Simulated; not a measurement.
Reaction: HgCl2 (SMILES [Cl][Hg][Cl]) → HgCl2 (parent SMILES [Cl][Hg][Cl], triplet)
Each species at its own B3LYP-D3(BJ)/def2-TZVP minimum.

Total energies in hartree. Radicals and triplets start from unrestricted determinants; spin-orbit coupling is neglected. Correlated methods leave the cores frozen (noble-gas shells, and filled d and f shells in the p block). Past Kr the def2 sets carry scalar-relativistic core potentials. The UHF reference of Cl2Hg (parent SMILES [Cl][Hg][Cl], triplet) is spin-contaminated (<S^2> up to 0.04 over the pure value in the sets run). The spin of Cl2Hg (parent SMILES [Cl][Hg][Cl], triplet) was assumed, and the state is the lowest solution found for it.

```csv
species,HF/def2-TZVPP,CCSD(T)/def2-TZVPP,HF/def2-QZVPP,CCSD(T)/def2-QZVPP,CCSD(T)/def2-SVP,CCSDT(Q)/def2-SVP
1: HgCl2 (SMILES [Cl][Hg][Cl]),-1071.62240,-1072.45393,-1071.64929,-1072.54794,-1071.86004,-1071.86151
"2: HgCl2 (parent SMILES [Cl][Hg][Cl], triplet)",-1071.51728,-1072.33721,-1071.54413,-1072.42909,-1071.75662,-1071.75963
```

**Question.** Work out the adiabatic triplet-singlet gap (electronic) in kcal/mol: take Hartree-Fock from def2-QZVPP, extrapolate the CCSD(T) correlation energy as X^-3 (X = 3, 4), and add CCSDT(Q) - CCSD(T) in def2-SVP. 1 hartree = 627.51 kcal/mol.

**Answer.** 
Species 1: correlation (64·(-0.89865) - 27·(-0.83153))/37 = -0.94763; step -0.00147; E1 = -1071.64929 + (-0.94763) + (-0.00147) = -1072.59839
Species 2: correlation (64·(-0.88496) - 27·(-0.81993))/37 = -0.93241; step -0.00301; E2 = -1071.54413 + (-0.93241) + (-0.00301) = -1072.47955
-1·E1 +1·E2 = 0.11884 hartree = 74.6 kcal/mol.
